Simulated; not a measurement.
Ir III, 75 electrons, occupied as [Xe] 4f14 5d7 (the NIST ground configuration). All-electron calculation, Dirac Kohn-Sham, RPBE, spin-unpolarised, spherical densities, point nucleus; open shells fill j = l - 1/2 first. Program: a radial shooting solver on a logarithmic mesh with Libxc functionals.

Spin-orbit splittings of the eigenvalues, e(l+1/2) - e(l-1/2), with zeta = 2 splitting/(2l+1) and mean radii in bohr:

| shell | occ. | splitting (eV) | zeta (eV) | <r> j=l-1/2 | <r> j=l+1/2 |
|---|---|---|---|---|---|
| 2p | 6 | 1628 | 1085 | 0.06017 | 0.06848 |
| 3p | 6 | 356.4 | 237.6 | 0.1801 | 0.1954 |
| 3d | 10 | 77.01 | 30.80 | 0.1705 | 0.1752 |
| 4p | 6 | 84.27 | 56.18 | 0.4267 | 0.4603 |
| 4d | 10 | 15.64 | 6.257 | 0.4719 | 0.4831 |
| 4f | 14 | 3.118 | 0.8910 | 0.5315 | 0.5392 |
| 5p | 6 | 13.52 | 9.010 | 1.066 | 1.164 |
| 5d | 7 | 1.311 | 0.5245 | 1.595 | 1.650 |
| 6p | 0 | 1.318 | 0.8785 | 3.103 | 3.356 |

Time and hardware: the run behind this took 0.26 s of wall time on one thread (processor not recorded).
